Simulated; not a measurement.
All-electron atom: neutral strontium in [Kr] 5s2 (the NIST ground configuration).

Calculated with a radial shooting solver on a logarithmic mesh with Libxc functionals: non-relativistic Kohn-Sham, PBE, spin-polarised, spherical densities, point nucleus; relativity is left out, which matters for an element this heavy.

Energy parts (hartree):
total: -3132.94866
kinetic: 3131.29461
electron-nucleus: -7470.07594
Hartree: 1309.13695
exchange-correlation: -103.30428

Orbitals (lengths in bohr, moments of r in powers of bohr):
1s: occ. 2; eigenvalue (hartree) -573.7319; <1/r> 37.49
2s: occ. 2; eigenvalue (hartree) -76.58845; <1/r> 8.375
2p: occ. 6; eigenvalue (hartree) -69.77686; <1/r> 8.361
3s: occ. 2; eigenvalue (hartree) -11.80884; <1/r> 2.828
3p: occ. 6; eigenvalue (hartree) -9.31609; <1/r> 2.725
3d: occ. 10; eigenvalue (hartree) -4.80556; <1/r> 2.511
4s: occ. 2; eigenvalue (hartree) -1.45520; <1/r> 0.9664
4p: occ. 6; eigenvalue (hartree) -0.84305; <1/r> 0.8422
5s: occ. 2; eigenvalue (hartree) -0.12784; <1/r> 0.2874

The highest occupied level is 5s at -3.479 eV. The density falls to 0.001 e/bohr^3 at r = 5.30 bohr. The electron density at the nucleus is 3.807e+04 e/bohr^3. Virial ratio -V/T = 2.00053.

Timing: the calculation behind this needed 0.18 s on one thread (processor not recorded).
